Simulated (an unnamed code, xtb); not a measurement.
System: C4H5 (charge -1, singlet). 
Structure (B3LYP-D3(BJ)/def2-TZVP (unnamed code) minimum search):
SMILES: C1CC=1[CH2-]
```xyz
9

C      1.5674     0.1923    -0.2424
C      0.2554     0.0805     0.0900
C     -0.9120     0.4379     0.7225
C     -0.9717    -0.6559    -0.3329
H      2.0462    -0.5330    -0.8922
H      2.1970     0.9755     0.1731
H     -1.4221     1.3961     0.6929
H     -1.1654    -1.6904    -0.0245
H     -1.2909    -0.4766    -1.3724
```
Charge -1, spin multiplicity 1.

Harmonic wavenumbers from GFN2-xTB (xtb, at its own minimum), cm⁻¹: 334, 359, 534, 584, 644, 818, 937, 973, 988, 1011, 1107, 1145, 1183, 1467, 1510, 1821, 2653, 2804, 2870, 2927, 2958.

### Question
Give the harmonic wavenumbers at B3LYP-D3(BJ)/def2-TZVP (unnamed code, finite differences of forces, unscaled).

### Answer
350, 400, 521, 549, 644, 752, 913, 949, 991, 1012, 1073, 1121, 1159, 1448, 1490, 1709, 2900, 2949, 3079, 3101, 3146 cm⁻¹. Zero-point energy 43.3 kcal/mol.

### Question
From these and the geometry, give the ideal-gas thermochemistry at 298.15 K and 1 atm (rigid rotor, harmonic oscillator).

### Answer
Point group C1, rotational symmetry number 1. Rotational constants 21.48, 7.182, 5.648 GHz. S(trans) 37.83, S(rot) 23.43, S(vib) 4.55, S(elec, spin only) 0.00, S 65.8 cal/(mol K). H(298) - H(0) 3.34 kcal/mol; G - E(el) 27.0 kcal/mol.
